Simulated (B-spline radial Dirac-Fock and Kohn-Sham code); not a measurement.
## Relativistic shifts of the levels of Rn⁶¹⁺

System: radon as Rn⁶¹⁺, [Ar] 3d7.

Both columns are ΔSCF binding energies of the configuration average from a B-spline atomic structure program: non-relativistic Hartree-Fock with a point nucleus, and Dirac-Fock with a finite nucleus and the Coulomb interaction alone, averaged over the two j levels with weights 2j+1.

| shell | Hartree-Fock (eV) | Dirac-Fock (eV) | shift (eV) | shift (%) |
| --- | --- | --- | --- | --- |
| 1s | 91878.6 | 103152.8 | +11274.23 | +12.27 |
| 2s | 19041.4 | 22193.4 | +3151.99 | +16.55 |
| 2p | 18514.5 | 19645.8 | +1131.31 | +6.11 |
| 3s | 7303.3 | 8205.2 | +901.95 | +12.35 |
| 3p | 7063.6 | 7449.7 | +386.14 | +5.47 |
| 3d | 6668.6 | 6708.6 | +39.98 | +0.60 |

Relativity binds 1s, 2s, 2p, 3s, 3p, 3d more strongly, among those listed most of all 2s in relative terms.

Values without a named source are computed, but for edge energies of neutral atoms, which are taken from tables.
